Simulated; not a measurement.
Species: U I. Configuration: [Rn] 5f3 6d1 7s2. Calculated with a radial shooting solver on a logarithmic mesh with Libxc functionals: scalar-relativistic Kohn-Sham, PBE, spin-unpolarised, spherical densities, finite nucleus; Fermi nuclear charge, rms radius 5.8571 fm.

Unscreened Slater integrals over Kohn-Sham orbitals (cm^-1). Empty in this configuration: 7p.

integral    value
F0(6d,6d)   60991
F2(6d,6d)   30755
F4(6d,6d)   19952
F0(6d,5f)   77021
F2(6d,5f)   25104
F4(6d,5f)   13532
G1(6d,5f)   17413
G3(6d,5f)   12082
G5(6d,5f)  8843.3
F0(6d,7s)   53066
G2(6d,7s)   21372
F0(6d,6p)   75077
F2(6d,6p)   32266
G1(6d,6p)   32982
G3(6d,6p)   20502
F0(6d,7p)   39315
F2(6d,7p)   14677
G1(6d,7p)   11192
G3(6d,7p)  7644.8
F0(5f,5f)  135490
F2(5f,5f)   65502
F4(5f,5f)   42110
F6(5f,5f)   30674
F0(5f,7s)   61252
G3(5f,7s)  4519.7
F0(5f,6p)  117480
F2(5f,6p)   54365
G2(5f,6p)   39933
G4(5f,6p)   28722
F0(5f,7p)   42262
F2(5f,7p)  6493.6
G2(5f,7p)  1714.9
G4(5f,7p)  1484.3
F0(7s,7s)   48685
F0(7s,6p)   60161
G1(7s,6p)  5542.0
F0(7s,7p)   37851
G1(7s,7p)   19690
F0(6p,6p)  108600
F2(6p,6p)   59270
F0(6p,7p)   41815
F2(6p,7p)  8027.3
G0(6p,7p)  1252.4
G2(6p,7p)  1703.3
F0(7p,7p)   32496
F2(7p,7p)   17332

Derived for the open shells (J is the average intra-shell exchange parameter used in DFT+U). 5f: F4/F2 = 0.643, F6/F2 = 0.468, J = (286 F2 + 195 F4 + 250 F6)/6435 = 5379 cm^-1. 6d: Racah B = F2/49 - 5 F4/441 = 401.4 cm^-1, C = 35 F4/441 = 1584 cm^-1, C/B = 3.94, F4/F2 = 0.649, J = (F2 + F4)/14 = 3622 cm^-1.

The run behind this needed 0.17 s (wall time) on one thread (processor not recorded).
